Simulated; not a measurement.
Input:

Input:
```yaml
crystal:
  periodic: [false, false, false]
  atoms:
    - {symbol: C, position_ang: [2.37670206, -0.18829342, 0.16092664]}
    - {symbol: C, position_ang: [1.05012325, -0.33861523, 0.17863957]}
    - {symbol: C, position_ang: [0.11737306, 0.67394466, -0.27970893]}
    - {symbol: C, position_ang: [-1.21880811, 0.58815622, -0.28949546]}
    - {symbol: C, position_ang: [-2.06072487, -0.56035954, 0.16512351]}
    - {symbol: H, position_ang: [3.04138884, -0.96627312, 0.51130380]}
    - {symbol: H, position_ang: [2.83644393, 0.72204222, -0.20654446]}
    - {symbol: H, position_ang: [0.63861631, -1.26826439, 0.55589908]}
    - {symbol: H, position_ang: [0.56935984, 1.58966058, -0.64971164]}
    - {symbol: H, position_ang: [-1.76985071, 1.44349385, -0.66853726]}
    - {symbol: H, position_ang: [-2.74261467, -0.24588182, 0.96087039]}
    - {symbol: H, position_ang: [-2.68713170, -0.92581334, -0.65410846]}
    - {symbol: H, position_ang: [-1.47420414, -1.39796017, 0.53791661]}
basis:
  gaussian:
    orbitals: aug-cc-pVDZ
total_charge: 1
magnetization: {spin_polarized: true, initial_magnetization: 1}
correlation: {method: ccsd_t, electrons: outside_noble_gas}
```

**Question.** Which total energy does the run end on?

**Answer.** -194.44986 Eh (CCSD(T)/aug-cc-pVDZ). The basis has 187 functions.

The determinant is spin-contaminated: <S^2> is 0.88 against 0.75 for a pure state.
